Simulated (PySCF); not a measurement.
## Telling isomers of C6H6F3N apart by NMR

Computed data (PySCF 2.14.0 with density-fitted response routines): PBE0/pcSseg-1 with gauge-including orbitals, geometry: GFN2-xTB. Averaged over atoms made equivalent by symmetry, fast rotation or ring inversion, no solvent, no relativistic terms, a single conformation.

Chemical shifts δ = σref − σ; 1H (σ = 31.72 ppm), 13C (σ = 186.93 ppm) against TMS, all at this level. Splittings of carbon signals by F and P are missing where no couplings were computed. Where no couplings were computed, multiplicities follow the n + 1 count of equivalent neighbours, and m marks all less simple cases (inequivalent or close neighbours, rings, F or P nearby). Shifts are as computed. Against solution values, carbons near 30 ppm lie about +3 ppm off and those near 130 ppm about +5 ppm (rms about the fit 2.1 ppm; single classes can miss by 10 ppm). Of 1328 compounds with measured shifts, 309 miss one by over three times the rms of a fit or turn the order of signals round; such compounds aren't used in these exercises. Signals without a measured value on file couldn't be tested in this way; 1H shifts scatter by 0.2 ppm about their fit, and single ones miss by 0.5 ppm.

(1) Tabulate the signals of `C/C(=C\C(F)(F)F)CC#N`, `CC/C=C(\C#N)C(F)(F)F` and their relative energies.

(2) What is the quickest way to tell C/C(=C\C(F)(F)F)CC#N from CC/C=C(\C#N)C(F)(F)F?

Results:

(1) 
```tsv
SMILES	carbon types	δC	δH	E rel. (kcal/mol)
C/C(=C\C(F)(F)F)CC#N	3×C 1×CH 1×CH2 1×CH3	154.3, 132.1, 129.1, 120.5, 28.3, 20.7	5.90 (m, 1H), 2.95 (s, 2H), 2.32 (s, 3H)	0.1
CC/C=C(\C#N)C(F)(F)F	3×C 1×CH 1×CH2 1×CH3	168.3, 130.8, 117.3, 112.5, 30.6, 15.0	7.41 (m, 1H), 2.70 (m, 2H), 1.23 (t, 3H)	0.0
```

Energies are electronic energies at PBE0/pcSseg-1 on these geometries, without zero-point or thermal terms, each for the one conformer computed, which needn't be the lowest.

(2) Both give the same number of carbon signals, with the same numbers of each carbon type, so the positions decide. The first has an alkene CH at 129.1 ppm, the second an alkene CH at 168.3 ppm. Their most deshielded carbons lie at 154.3 and 168.3 ppm. In the proton spectra the most deshielded non-exchanging signals are 5.90 (m, 1H) and 7.41 (m, 1H).

Timing: of two timed runs behind this (PBE0/pcSseg-1 NMR shielding; inputs of 16 atoms), the shorter took 27 s of wall time and the longer 29 s, on one thread of Arm Neoverse V2 (where recorded). Some hosts were shared with other jobs.
